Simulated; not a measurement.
Question: The mean radii <r> (bohr) of the occupied orbitals of an atom or ion are listed with their occupations. Calculated with a radial shooting solver on a logarithmic mesh with Libxc functionals: scalar-relativistic Kohn-Sham, exchange-only r2SCAN, spin-polarised, spherical densities, finite nucleus; meta-GGA in the generalised Kohn-Sham scheme; Fermi nuclear charge, rms radius of each element as measured or else 0.836 A^(1/3) + 0.57 fm.

orbital  occ.      <r>
1s down     1  0.01087
1s up       1  0.01087
2s up       1  0.04557
2s down     1  0.04557
2p up       3  0.04465
2p down     3  0.04465
3s down     1   0.1183
3s up       1   0.1183
3p down     3   0.1262
3p up       3   0.1262
3d up       5   0.1160
3d down     5   0.1160
4s up       1   0.2529
4s down     1   0.2529
4p up       3   0.2792
4p down     3   0.2792
4d up       5   0.2884
4d down     5   0.2884
4f up       7   0.2763
4f down     7   0.2763
5s up       1   0.5080
5s down     1   0.5081
5p up       3   0.5805
5p down     3   0.5806
5d up       5   0.6622
5d down     5   0.6620
6s up       1    1.089
6s down     1    1.080
6p up       3    1.378
6p down     3    1.356
5f up       7   0.8646
5f down     7   0.8565
7s up       1    2.759
7s down     1    2.948
6d up       3    2.140

Name the element and its charge. Open shells, if any, are filled with parallel spins first.

Answer: Z = 106, seaborgium, charge +1: Sg+ in [Rn] 5f14 6d3 7s2. The 1s radius gives Z: for a bare nucleus <r> = (2 gamma + 1)/(2Z) with gamma = sqrt(1 - (Z/c)^2), 0.0107 bohr for Z = 106, and screening makes it slightly larger (0.01087 here). The occupations add up to 105, and the charge is Z minus that.

Run time: the run behind this took 0.44 s of wall time on one thread (processor not recorded).
